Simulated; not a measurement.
## Molecular dynamics of BBrF₂H₂

The input (input.yaml):

```yaml
crystal:
  periodic: [false, false, false]
  atoms:
    - { symbol: B, position_ang: [0.011705, -0.193066, 0.114435] }
    - { symbol: H, position_ang: [0.006048, 0.206099, 1.382298] }
    - { symbol: F, position_ang: [1.171431, 0.123324, -0.478388] }
    - { symbol: F, position_ang: [-1.170109, 0.054804, -0.46727] }
    - { symbol: Br, position_ang: [0.07944, -2.415572, 0.682042] }
    - { symbol: H, position_ang: [0.037485, -0.86089, 1.426084] }
basis:
  gaussian: { orbitals: def2-SVPD }
hamiltonian:
  xc: pbe
md:
  timestep: 0.5
  n_steps: 200
  ensemble: nve
  temperature: 300.0
  initial_velocities: maxwell_boltzmann
  seed: 7843
```

Command:

```bash
$ dft run input.yaml --threads 4 --pin off --max-ram 5120MiB --backend cpu --events-out ev --progress --plain --runs-dir out
```

It starts at the highest image of a converged band, a first-order saddle point between two minima.

Output, in part (one step line in 4, the closing report, with atoms numbered from 0):

```
md step     0: t =     0.00 fs  T =   300.0 K  F+E_penalty+E_count = -76161.58522748 eV  E_kin = 0.155112 eV  conserved = -76161.43011548 eV  (27 SCF iters)
md step     4: t =     2.00 fs  T =   253.6 K  F+E_penalty+E_count = -76161.56110166 eV  E_kin = 0.131136 eV  conserved = -76161.42996570 eV  (29 SCF iters)
md step     8: t =     4.00 fs  T =   167.9 K  F+E_penalty+E_count = -76161.51661516 eV  E_kin = 0.086834 eV  conserved = -76161.42978138 eV  (30 SCF iters)
md step    12: t =     6.00 fs  T =   125.3 K  F+E_penalty+E_count = -76161.49451164 eV  E_kin = 0.064798 eV  conserved = -76161.42971341 eV  (31 SCF iters)
md step    16: t =     8.00 fs  T =   157.6 K  F+E_penalty+E_count = -76161.51130229 eV  E_kin = 0.081509 eV  conserved = -76161.42979283 eV  (31 SCF iters)
md step    20: t =    10.00 fs  T =   228.9 K  F+E_penalty+E_count = -76161.54829038 eV  E_kin = 0.118346 eV  conserved = -76161.42994438 eV  (31 SCF iters)
md step    24: t =    12.00 fs  T =   271.4 K  F+E_penalty+E_count = -76161.57035940 eV  E_kin = 0.140338 eV  conserved = -76161.43002143 eV  (31 SCF iters)
md step    28: t =    14.00 fs  T =   252.2 K  F+E_penalty+E_count = -76161.56031702 eV  E_kin = 0.130376 eV  conserved = -76161.42994067 eV  (31 SCF iters)
md step    32: t =    16.00 fs  T =   208.0 K  F+E_penalty+E_count = -76161.53735959 eV  E_kin = 0.107570 eV  conserved = -76161.42978970 eV  (30 SCF iters)
md step    36: t =    18.00 fs  T =   207.0 K  F+E_penalty+E_count = -76161.53674890 eV  E_kin = 0.107022 eV  conserved = -76161.42972664 eV  (28 SCF iters)
md step    40: t =    20.00 fs  T =   278.7 K  F+E_penalty+E_count = -76161.57389122 eV  E_kin = 0.144103 eV  conserved = -76161.42978824 eV  (30 SCF iters)
md step    44: t =    22.00 fs  T =   397.1 K  F+E_penalty+E_count = -76161.63519455 eV  E_kin = 0.205332 eV  conserved = -76161.42986260 eV  (30 SCF iters)
md step    48: t =    24.00 fs  T =   527.3 K  F+E_penalty+E_count = -76161.70250012 eV  E_kin = 0.272644 eV  conserved = -76161.42985578 eV  (29 SCF iters)
md step    52: t =    26.00 fs  T =   665.9 K  F+E_penalty+E_count = -76161.77410584 eV  E_kin = 0.344273 eV  conserved = -76161.42983285 eV  (29 SCF iters)
md step    56: t =    28.00 fs  T =   816.9 K  F+E_penalty+E_count = -76161.85225031 eV  E_kin = 0.422353 eV  conserved = -76161.42989728 eV  (29 SCF iters)
md step    60: t =    30.00 fs  T =   956.4 K  F+E_penalty+E_count = -76161.92440970 eV  E_kin = 0.494494 eV  conserved = -76161.42991610 eV  (28 SCF iters)
md step    64: t =    32.00 fs  T =  1081.3 K  F+E_penalty+E_count = -76161.98889744 eV  E_kin = 0.559074 eV  conserved = -76161.42982365 eV  (27 SCF iters)
md step    68: t =    34.00 fs  T =  1215.8 K  F+E_penalty+E_count = -76162.05859865 eV  E_kin = 0.628622 eV  conserved = -76161.42997715 eV  (29 SCF iters)
md step    72: t =    36.00 fs  T =  1308.7 K  F+E_penalty+E_count = -76162.10672164 eV  E_kin = 0.676668 eV  conserved = -76161.43005373 eV  (29 SCF iters)
md step    76: t =    38.00 fs  T =  1341.5 K  F+E_penalty+E_count = -76162.12355364 eV  E_kin = 0.693627 eV  conserved = -76161.42992675 eV  (29 SCF iters)
md step    80: t =    40.00 fs  T =  1373.9 K  F+E_penalty+E_count = -76162.14023787 eV  E_kin = 0.710341 eV  conserved = -76161.42989677 eV  (28 SCF iters)
md step    84: t =    42.00 fs  T =  1420.0 K  F+E_penalty+E_count = -76162.16416291 eV  E_kin = 0.734183 eV  conserved = -76161.42998003 eV  (28 SCF iters)
md step    88: t =    44.00 fs  T =  1438.9 K  F+E_penalty+E_count = -76162.17386540 eV  E_kin = 0.743963 eV  conserved = -76161.42990287 eV  (27 SCF iters)
md step    92: t =    46.00 fs  T =  1443.2 K  F+E_penalty+E_count = -76162.17599735 eV  E_kin = 0.746192 eV  conserved = -76161.42980525 eV  (27 SCF iters)
md step    96: t =    48.00 fs  T =  1458.8 K  F+E_penalty+E_count = -76162.18420689 eV  E_kin = 0.754254 eV  conserved = -76161.42995318 eV  (28 SCF iters)
md step   100: t =    50.00 fs  T =  1449.1 K  F+E_penalty+E_count = -76162.17919860 eV  E_kin = 0.749248 eV  conserved = -76161.42995087 eV  (27 SCF iters)
md step   104: t =    52.00 fs  T =  1432.7 K  F+E_penalty+E_count = -76162.17059116 eV  E_kin = 0.740738 eV  conserved = -76161.42985270 eV  (28 SCF iters)
md step   108: t =    54.00 fs  T =  1458.5 K  F+E_penalty+E_count = -76162.18398150 eV  E_kin = 0.754089 eV  conserved = -76161.42989281 eV  (29 SCF iters)
md step   112: t =    56.00 fs  T =  1506.7 K  F+E_penalty+E_count = -76162.20897373 eV  E_kin = 0.779006 eV  conserved = -76161.42996763 eV  (29 SCF iters)
md step   116: t =    58.00 fs  T =  1533.3 K  F+E_penalty+E_count = -76162.22263769 eV  E_kin = 0.792796 eV  conserved = -76161.42984136 eV  (28 SCF iters)
md step   120: t =    60.00 fs  T =  1562.9 K  F+E_penalty+E_count = -76162.23789434 eV  E_kin = 0.808059 eV  conserved = -76161.42983531 eV  (28 SCF iters)
md step   124: t =    62.00 fs  T =  1593.7 K  F+E_penalty+E_count = -76162.25398812 eV  E_kin = 0.823996 eV  conserved = -76161.42999188 eV  (28 SCF iters)
md step   128: t =    64.00 fs  T =  1587.2 K  F+E_penalty+E_count = -76162.25055349 eV  E_kin = 0.820624 eV  conserved = -76161.42992940 eV  (28 SCF iters)
md step   132: t =    66.00 fs  T =  1582.4 K  F+E_penalty+E_count = -76162.24801011 eV  E_kin = 0.818162 eV  conserved = -76161.42984775 eV  (29 SCF iters)
md step   136: t =    68.00 fs  T =  1616.3 K  F+E_penalty+E_count = -76162.26563601 eV  E_kin = 0.835698 eV  conserved = -76161.42993848 eV  (28 SCF iters)
md step   140: t =    70.00 fs  T =  1644.3 K  F+E_penalty+E_count = -76162.28011545 eV  E_kin = 0.850145 eV  conserved = -76161.42997089 eV  (28 SCF iters)
md step   144: t =    72.00 fs  T =  1637.7 K  F+E_penalty+E_count = -76162.27654497 eV  E_kin = 0.846742 eV  conserved = -76161.42980250 eV  (27 SCF iters)
md step   148: t =    74.00 fs  T =  1639.7 K  F+E_penalty+E_count = -76162.27764956 eV  E_kin = 0.847771 eV  conserved = -76161.42987886 eV  (28 SCF iters)
md step   152: t =    76.00 fs  T =  1630.9 K  F+E_penalty+E_count = -76162.27318958 eV  E_kin = 0.843217 eV  conserved = -76161.42997267 eV  (26 SCF iters)
md step   156: t =    78.00 fs  T =  1594.5 K  F+E_penalty+E_count = -76162.25426624 eV  E_kin = 0.824411 eV  conserved = -76161.42985535 eV  (28 SCF iters)
md step   160: t =    80.00 fs  T =  1586.5 K  F+E_penalty+E_count = -76162.25011541 eV  E_kin = 0.820274 eV  conserved = -76161.42984171 eV  (28 SCF iters)
md step   164: t =    82.00 fs  T =  1612.3 K  F+E_penalty+E_count = -76162.26361028 eV  E_kin = 0.833645 eV  conserved = -76161.42996486 eV  (28 SCF iters)
md step   168: t =    84.00 fs  T =  1614.2 K  F+E_penalty+E_count = -76162.26447891 eV  E_kin = 0.834585 eV  conserved = -76161.42989380 eV  (29 SCF iters)
md step   172: t =    86.00 fs  T =  1601.7 K  F+E_penalty+E_count = -76162.25790666 eV  E_kin = 0.828138 eV  conserved = -76161.42976868 eV  (28 SCF iters)
md step   176: t =    88.00 fs  T =  1610.0 K  F+E_penalty+E_count = -76162.26235225 eV  E_kin = 0.832430 eV  conserved = -76161.42992253 eV  (27 SCF iters)
md step   180: t =    90.00 fs  T =  1601.0 K  F+E_penalty+E_count = -76162.25766076 eV  E_kin = 0.827755 eV  conserved = -76161.42990541 eV  (28 SCF iters)
md step   184: t =    92.00 fs  T =  1597.9 K  F+E_penalty+E_count = -76162.25598679 eV  E_kin = 0.826197 eV  conserved = -76161.42979013 eV  (28 SCF iters)
md step   188: t =    94.00 fs  T =  1654.6 K  F+E_penalty+E_count = -76162.28537156 eV  E_kin = 0.855494 eV  conserved = -76161.42987742 eV  (29 SCF iters)
md step   192: t =    96.00 fs  T =  1730.9 K  F+E_penalty+E_count = -76162.32496253 eV  E_kin = 0.894956 eV  conserved = -76161.43000650 eV  (28 SCF iters)
md step   196: t =    98.00 fs  T =  1760.8 K  F+E_penalty+E_count = -76162.34031305 eV  E_kin = 0.910425 eV  conserved = -76161.42988824 eV  (28 SCF iters)
md step   200: t =   100.00 fs  T =  1765.7 K  F+E_penalty+E_count = -76162.34281562 eV  E_kin = 0.912930 eV  conserved = -76161.42988526 eV  (27 SCF iters)
Total energy: -76162.34287146 eV, -2798.9144758361 hartree
Atom 0 at    -0.002402     1.053961    -0.373447 Å, force     0.252581    -0.108135    -0.532944 eV/Å
Atom 1 at    -0.125212     2.231676    -0.145372 Å, force     0.100734    -0.040045     0.172237 eV/Å
Atom 2 at     1.209146     0.518517    -0.629745 Å, force    -0.740864     0.171024     0.235975 eV/Å
Atom 3 at    -1.093154     0.293374    -0.501923 Å, force     0.375990     0.026255     0.080525 eV/Å
Atom 4 at     0.053155    -2.734430     0.836671 Å, force    -0.014629    -0.047581     0.242667 eV/Å
Atom 5 at     0.242371    -2.928921    -0.565680 Å, force     0.026188    -0.001518    -0.198461 eV/Å
Dipole moment:    -0.005485     0.144997    -0.108429 e Å
```

The run went to its last step. The conserved energy stayed within 0.067 meV per atom of its start (net change 0.038 meV per atom), so the integration is sound. The kinetic energy rose, since the run started high on the potential surface and went downhill. It ends in pieces (BF2H + BrH), so much of that is their flight and rotation, not heat. A run of 0.1 ps of so small a system gives no equilibrium averages. The orbitals stay closed-shell, which can raise the energy where a bond breaks towards radicals; this wasn't checked here.

Between its relaxed ends the band would form B1–Br5, H2–H6 and break B1–H2, Br5–H6. These pairs go: B1–Br5 2.29 → 3.98 Å, H2–H6 1.07 → 5.19 Å, B1–H2 1.33 → 1.21 Å, Br5–H6 1.72 → 1.43 Å. In the last frame they stand as before the step (other bonds may differ from the relaxed reactants and products). It ends as BF2H + BrH. Pairs count as bonded within 1.25 times the sum of covalent radii (0.12 Å more for H–H).

Last frame:

```xyz
6
Properties=species:S:1:pos:R:3
B -0.002 1.054 -0.373
H -0.125 2.232 -0.145
F 1.209 0.518 -0.630
F -1.093 0.293 -0.502
Br 0.053 -2.734 0.837
H 0.242 -2.929 -0.566
```

The run took 2.7 min on 4 threads of AMD EPYC 7B13 (Zen 3), with other jobs on the host, peak memory 0.19 GiB.
